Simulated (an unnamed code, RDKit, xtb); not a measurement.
Species: C$_{3}$H$_{3}$, charge 1, multiplicity 1. It need not be the lowest isomer of its formula. SMILES: [CH][C][CH2+] (the propargyl cation, usually drawn with a C2-C3 triple bond).

Atoms: C1, C2, C3, H4, H5, H6. Bonds: C1-C2, C1-H4, C1-H5, C2-C3, C3-H6.

Optimised bond lengths (Å) and angles (degrees) at several levels: GFN-FF with xtb; MMFF94 with RDKit; HF/def2-TZVP with the unnamed code; SVWN5/def2-TZVP with the unnamed code; B3LYP-D3(BJ)/def2-TZVP with the unnamed code; wB97X-V/def2-TZVP with the unnamed code; MP2/def2-TZVP with the unnamed code. MMFF94 took its atom types from the SMILES as written, with single bonds only, so it treats C2-C3 as a single bond and its C-C lengths do not describe this cation.

```
coordinate  GFN-FF  MMFF94  HF/def2-TZVP  SVWN5/def2-TZVP  B3LYP-D3(BJ)/def2-TZVP  wB97X-V/def2-TZVP  MP2/def2-TZVP
----------  ------  ------  ------------  ---------------  ----------------------  -----------------  -------------
C1-C2        1.317   1.414         1.338            1.337                   1.341                ___          1.354
C1-H4        1.081   1.083         1.078            1.103                   1.089                ___          1.089
C2-C3        1.250   1.538         1.207            1.230                   1.224                ___          1.227
C3-H6        1.079   1.065         1.065            1.088                   1.074                ___          1.076
C2-C1-H4     120.7   120.1         120.5            120.8                   120.7              120.5          120.5
H4-C1-H5     118.5   119.7         119.0            118.5                   118.6              119.0          119.0
```

Fill in the missing entries.


- C1-C2, wB97X-V/def2-TZVP: 1.343
- C1-H4, wB97X-V/def2-TZVP: 1.091
- C2-C3, wB97X-V/def2-TZVP: 1.223
- C3-H6, wB97X-V/def2-TZVP: 1.077
